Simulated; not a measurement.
Reactions of AlFH$_{2}$OSe, SMILES `[OH][Al]([F])[SeH]`.

Program: an electronic-structure code. Geometries: PBE0-D4/def2-TZVP. ΔE: electronic, gas phase. CCSD(T)/CBS is the MP2 limit (def2-TZVPP, def2-QZVPP) plus CCSD(T) − MP2 in def2-TZVPP, frozen cores. This one scheme is used for every species, atoms too. Functionals use def2-TZVPP. B3LYP here is the variant with VWN-RPA as its local correlation; programs differ in this. No spin–orbit coupling; open shells (•) take unrestricted orbitals. Spin–orbit coupling would lower the free atoms: a little for Al, F, O; clearly for Se. Elements past krypton have def2 core potentials. Bonds to Se, Te are less sure, by a few kJ/mol each and by 10 to 20 or more in all where they break to atoms, as the def2 sets lack core-valence functions. Scalar relativity is left out up to krypton. Each species was taken in one conformer, which may not be the lowest.

```csv
reaction,CCSD(T)/CBS(def2) (kJ/mol)
`[OH][Al]([F])[SeH]` + CH₃NH₂ → `C[NH][Al]([OH])[F]` + H₂Se,29
`[OH][Al]([F])[SeH]` + H₂O → `[OH][Al]([OH])[SeH]` + H–F,51
`[OH][Al]([F])[SeH]` + H₂O → `[OH][Al]([OH])[F]` + H₂Se,-12
`[OH][Al]([F])[SeH]` + HCl → `[OH][Al]([F])[Cl]` + H₂Se,?
`[OH][Al]([F])[SeH]` → Al• + F• + 2 H• + O• + Se•,2180
`[OH][Al]([F])[SeH]` + H₂S → `[OH][Al]([F])[SH]` + H₂Se,8
`[OH][Al]([F])[SeH]` + H₂Te → `[OH][Al]([F])[TeH]` + H₂Se,2
`[OH][Al]([F])[SeH]` + H–F → `[F][Al]([F])[SeH]` + H₂O,-47
`[OH][Al]([F])[SeH]` + H₂ → `[F][AlH][SeH]` + H₂O,?
`[OH][Al]([F])[SeH]` + HCl → `[F][Al]([Cl])[SeH]` + H₂O,?
```

(1) Fill in the missing values. (Best estimate.)

Largest T1 diagnostic: 0.018, for Al•.

Results:

(1) The program gave: `[OH][Al]([F])[SeH]` + HCl → `[OH][Al]([F])[Cl]` + H₂Se: -39.3 kJ/mol; `[OH][Al]([F])[SeH]` + H₂ → `[F][AlH][SeH]` + H₂O: +111.7 kJ/mol; `[OH][Al]([F])[SeH]` + HCl → `[F][Al]([Cl])[SeH]` + H₂O: -27.9 kJ/mol.

Wall times of runs on species here (2 to 10 atoms): PBE0-D4/def2-TZVPP single point (18 runs), 0.05 to 5.5 s each on 2 to 4 threads; CCSD(T)/def2-TZVPP single point (18 runs), 0.1 s to 2.3 min each on 2 to 4 threads, plus one NVIDIA H100 GPU for 2 of the runs; PBE0-D4/def2-TZVP relaxation (18 runs), 0.15 to 53 s each on 2 to 4 threads; PBE0-D4/def2-TZVP vibrational analysis (17 runs), 0.15 s to 2.8 min each on 2 threads. They ran on various AMD EPYC, Arm Neoverse and Intel Xeon processors (where recorded). Some hosts and some GPUs were shared, so the times are rough. The program was a development build.
